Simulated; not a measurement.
`C[O][Ga]([F])[GaH2]` + H₂ → `[F][GaH][GaH2]` + CH₃OH  (hydrogenolysis of a Ga–O bond)

Program: an electronic-structure code. Geometries: PBE0-D4/def2-TZVP. ΔE: electronic, gas phase. CBS: MP2 limit from def2 TZ/QZ plus the TZ coupled-cluster correction, frozen cores. This one scheme is used for every species. DFT in def2-TZVPP. HSE06 is defined as in plane-wave codes. For Ga outer-core shells are correlated without core-valence functions, which leaves a few kJ/mol of doubt a bond. Scalar relativity is left out up to krypton. Each species was taken in one conformer, which may not be the lowest.

```
             level  ΔE (kJ/mol)  difference from CCSD(T)/CBS
         revPBE-D4         50.9                          0.1
           PBE0-D4         41.4                         -9.4
        r2SCANh-D4         50.0                         -0.8
      CAM-B3LYP-D4         46.4                         -4.4
           ωB97X-V         45.5                         -5.3
            B2PLYP         49.1                         -1.7
              BLYP         43.7                         -7.1
            r2SCAN         51.1                          0.3
             HSE06         36.1                        -14.7
             BHLYP         36.1                        -14.7
RPA@PBE/def2-TZVPP         51.1                          0.3
   CCSD/def2-TZVPP         46.8                         -4.0
CCSD(T)/def2-TZVPP         52.6                          1.8
     HF/def2-QZVPP         28.9                        -21.9
     MP2/CBS(def2)         59.3                          8.5
    CCSD/CBS(def2)         45.0                         -5.8
       CCSD(T)/CBS         50.8                            0
```

Task: What do rigid-rotor, harmonic-oscillator terms from PBE0-D4/def2-TZVP frequencies (298.15 K, 1 bar) make of the CCSD(T)/CBS value? (An estimate is asked.)

Result: Computed: ΔZPE = +16.3 kJ/mol, ΔH = +61.3 kJ/mol, ΔS = 31 J/(mol·K), ΔG = +52.0 kJ/mol.

Largest T1 diagnostic among the species: 0.015.

At CCSD(T), def2-SVP lies +4.3 kJ/mol from the extrapolated value and def2-TZVPP +1.7 kJ/mol. From r2SCAN to r2SCAN0 (25 % exact exchange), in def2-TZVPP and without D4, ΔE moves by −7.0 kJ/mol.

CCSD(T)/CBS has its own doubt, a few kJ/mol and more with outer-core shells, so smaller differences from it don't rank the levels.

Wall times of runs on species here (2 to 10 atoms): revPBE-D4/def2-TZVPP single point (4 runs), 0.1 to 4.1 s each on 2 threads; B3LYP-D4/def2-TZVPP single point (4 runs), 0.1 to 13 s each on 2 threads; CCSD(T)/def2-TZVPP single point (4 runs), 0.1 to 70 s each on 2 threads, plus one NVIDIA H100 GPU for one of the runs; PBE0-D4/def2-TZVP vibrational analysis (4 runs), 0.15 to 84 s each on 2 threads, plus one NVIDIA H100 GPU for one of the runs. They ran on AMD EPYC 7R13 or Arm Neoverse V1 (where recorded). Some hosts and some GPUs were shared, so the times are rough. The program was a development build.
